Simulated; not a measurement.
Stretching the B1–I4 bond in BH2I (SMILES BI) (multiplicity 1 held, fragments rigid). Energies count from the point at 2.114 Å.
Geometry at that point (charge 0, multiplicity 1):
```csv
atom,x (Å),y (Å),z (Å)
B,-1.0069,-1.5282,0.2633
H,-0.6251,-2.3051,1.0692
H,-1.9865,-1.6589,-0.3861
I,0.1443,0.2190,-0.0377
```

Restricted levels (R-, RO-) in cc, def2 and unpolarised 6-31G sets keep to the state of the molecule at rest. Active spaces are followed from a long bond inwards. Levels need not reach the same state.

Cores are frozen in the correlated methods. Filled d and f shells under p-block atoms count as core.

Run with an electronic-structure code (Gaussian basis) for Hartree–Fock, density functionals and correlated methods.  In def2 rows elements past Kr take small-core potentials, without spin–orbit coupling.

R-PBE/def2-TZVPP gives 110.70 kcal/mol for the energy at R = 6.764 Å.

**Question.** Predict the shift from PBE, with its sign, for: R-r2SCAN/def2-TZVPP, R-wB97X-V/def2-TZVPP, R-MP2/def2-TZVPP, R-CCSD(T)/def2-TZVPP, SC-NEVPT2 on CASSCF(6,4)/def2-TZVPP, FIC-MRCISD+Q on CASSCF(6,4)/def2-TZVPP.

**Answer.** R-r2SCAN/def2-TZVPP 6.21; R-wB97X-V/def2-TZVPP 41.33; R-MP2/def2-TZVPP 6.38; R-CCSD(T)/def2-TZVPP -72.58; SC-NEVPT2 on CASSCF(6,4)/def2-TZVPP -18.99; FIC-MRCISD+Q on CASSCF(6,4)/def2-TZVPP -19.44 kcal/mol. 3 of 6 lie above PBE; the widest gap is to R-CCSD(T)/def2-TZVPP. At so long a bond CCSD(T) on a closed-shell reference turns over and falls far below both multireference levels, which is a failure of the method and not the bond's true energy.

Doubts at one or more of the structures used: a restricted determinant that unrestricted orbitals would lower (R-PBE/def2-TZVPP, R-r2SCAN/def2-TZVPP, R-wB97X-V/def2-TZVPP, R-MP2/def2-TZVPP, R-CCSD(T)/def2-TZVPP); other coupled-cluster roots lie near (R-CCSD(T)/def2-TZVPP); T1 above 0.05 (R-CCSD(T)/def2-TZVPP); active orbitals that take no part (SC-NEVPT2 on CASSCF(6,4)/def2-TZVPP, FIC-MRCISD+Q on CASSCF(6,4)/def2-TZVPP).

The program is a first-principles code.
